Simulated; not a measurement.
Consider the formal loss of a carbene: `C[Si@@H](Cl)S[Si@@H](F)Cl` → `[CH2]` (triplet) + `F[SiH](Cl)S[SiH2]Cl`.

Gas-phase electronic energies from the program, PBE0-D4/def2-TZVP geometries. CCSD(T)/CBS is the MP2 limit (def2-TZVPP, def2-QZVPP) plus CCSD(T) − MP2 in def2-TZVPP, frozen cores. This one scheme is used for every species. DFT in def2-TZVPP. B3LYP here is the variant with VWN-RPA as its local correlation; programs differ in this. Triplets are unrestricted, without spin–orbit coupling. Each species was taken in one conformer, which may not be the lowest.

```tsv
level	ΔE (kJ/mol)
r2SCAN-D4	474.8
ωB97X-V	503.9
PBE	492.6
PBE0	485.8
B3LYP	473.2
MP2/def2-TZVPP	498.1
CCSD(T)/def2-TZVPP	482.1
MP2/CBS(def2)	510.7
```

Task: What does CCSD(T)/CBS give? (Best estimate.)

Result: The calculation gave: +494.7 kJ/mol. The listed levels differ from it by -19.9, 9.2, -2.1, -8.9, -21.5, 3.4, -12.6, 16.0 kJ/mol.

Largest T1 diagnostic among the species: 0.011.

From PBE to PBE0 (25 % exact exchange), in def2-TZVPP and without D4, ΔE moves by −6.8 kJ/mol. The D4 term adds +13.2 kJ/mol with B3LYP and +7.2 kJ/mol with PBE0; it sums over pairs of atoms, weighted by their polarisabilities, and B3LYP, whose exchange is more repulsive, gets the larger term.

CCSD(T)/CBS has its own doubt, a few kJ/mol and more with outer-core shells, so smaller differences from it don't rank the levels.

Wall-clock times of runs on species here (3 to 12 atoms): PBE0-D4/def2-TZVP vibrational analysis, 1.9 s on 2 threads; PBE0-D4/def2-TZVP relaxation (3 runs), 2.4 to 25 s each on 2 threads, plus one NVIDIA H100 GPU for 2 of the runs. The processor was AMD EPYC 7R13. The hosts and some GPUs were shared, so the times are rough. The program was a development build.
